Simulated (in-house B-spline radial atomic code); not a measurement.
Orbital energies and mean radii along the 37-electron series, configuration 1s2 2s2 2p6 3s2 3p6 3d10 4s2 4p6 4d3/2(1). The effective charge is n√(-2ε), a non-relativistic measure. Computed with a B-spline radial code for spherical atoms: Dirac-Hartree-Fock, jj configuration that fills j = l - 1/2 first, finite nuclei.

For ions that NIST doesn't list, the configuration is carried over from the isoelectronic series.

```
  ion    Z  energy of 4d3/2 (Eh)  mean radius of 4d3/2 (bohr)  energy of 4p3/2 (Eh)  mean radius of 4p3/2 (bohr)  energy of 4p1/2 (Eh)  mean radius of 4p1/2 (bohr)  effective charge of 4d3/2
Cn75+  112               -216.81                      0.22619               -228.14                      0.23959               -262.98                      0.20737                     83.293
Fl77+  114               -227.94                      0.22067               -239.59                      0.23398               -278.38                      0.20082                     85.405
Mc78+  115               -233.61                        0.218               -245.43                      0.23126               -286.36                      0.19761                     86.462
Lv79+  116               -239.37                      0.21538               -251.34                      0.22859               -294.53                      0.19444                      87.52
Ts80+  117               -245.19                      0.21282               -257.33                      0.22598                -302.9                      0.19131                     88.579
Og81+  118               -251.09                      0.21031               -263.39                      0.22342               -311.48                      0.18822                     89.638
```

Question: How does the screening of 4d3/2 change?

Answer: Z less the effective charge goes from 28.71 at Z = 112 to 28.36 at Z = 118.

Run times: 6 timed runs behind this needed 0.32 to 0.51 s of wall time each (median 0.51 s), on one thread (processor not recorded).
